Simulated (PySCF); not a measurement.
Isomers of C5H15NSi2, from PBE0-D3(BJ)/def2-SVP geometry optimisation, gas phase in PySCF. One conformer each, no zero-point energy, no frequencies.

Question: Which isomer lies lowest at this level?
A. `[CH3:1][CH2:2][CH2:3][Si@H:4]1[CH2:5][CH2:6][SiH2:7][NH:8]1` with C1–C2–C3–Si4 179°, C2–C3–Si4–C5 66°, C3–Si4–C5–C6 148°, Si4–C5–C6–Si7 -35°, C5–C6–Si7–N8 27°, C6–Si7–N8–Si4 -8°: A = 3496, B = 641.8, C = 587.4 MHz, dipole 0.75 D
B. `[CH3:1]/[CH:2]=[CH:3]/[CH2:4][SiH2:5][SiH2:6][NH:7][CH3:8]` with C2–C3–C4–Si5 -102°, C3–C4–Si5–Si6 53°, C4–Si5–Si6–N7 167°, Si5–Si6–N7–C8 -54°: A = 2204, B = 660.0, C = 537.1 MHz, dipole 0.79 D
C. `[CH3:1][CH:2]([CH3:3])[N:4]1[SiH2:5][CH2:6][CH2:7][SiH2:8]1` with C1–C2–N4–Si5 95°, C2–N4–Si5–C6 175°, N4–Si5–C6–C7 30°, Si5–C6–C7–Si8 -37°, C6–C7–Si8–N4 30°: A = 2193, B = 1064, C = 866.0 MHz, dipole 0.02 D
D. `[CH3:1][N:2]([CH3:3])[C@H:4]1[CH2:5][CH2:6][SiH2:7][SiH2:8]1` with C1–N2–C4–C5 75°, N2–C4–C5–C6 -176°, C4–C5–C6–Si7 -53°, C5–C6–Si7–Si8 27°, C6–Si7–Si8–C4 0°: A = 2506, B = 889.6, C = 765.2 MHz, dipole 1.42 D

Answer: A. That is `CCC[Si@H]1CC[SiH2]N1`, 11.3 kcal/mol below the next.

```tsv
SMILES	mapped SMILES	E (Eh)	relative (kcal/mol)	relative (kJ/mol)	dipole (D)
CCC[Si@H]1CC[SiH2]N1	[CH3:1][CH2:2][CH2:3][Si@H:4]1[CH2:5][CH2:6][SiH2:7][NH:8]1	-832.47501	0.0	0.0	0.75
CC(C)N1[SiH2]CC[SiH2]1	[CH3:1][CH:2]([CH3:3])[N:4]1[SiH2:5][CH2:6][CH2:7][SiH2:8]1	-832.45696	11.3	47.4	0.02
C/C=C/C[SiH2][SiH2]NC	[CH3:1]/[CH:2]=[CH:3]/[CH2:4][SiH2:5][SiH2:6][NH:7][CH3:8]	-832.39240	51.8	216.9	0.79
CN(C)[C@H]1CC[SiH2][SiH2]1	[CH3:1][N:2]([CH3:3])[C@H:4]1[CH2:5][CH2:6][SiH2:7][SiH2:8]1	-832.38531	56.3	235.5	1.42
```

As drawn, the lowest has an N–H bond, which the highest lacks; the highest has an Si–Si bond, which the lowest lacks.

Run times: 4 timed runs behind this (PBE0-D3(BJ)/def2-SVP geometry optimisation; inputs of 23 atoms) took 75 s to 5 min of wall time each, on one thread of various AMD EPYC, Arm Neoverse and Intel Xeon processors. The hosts were shared, so the times are rough.
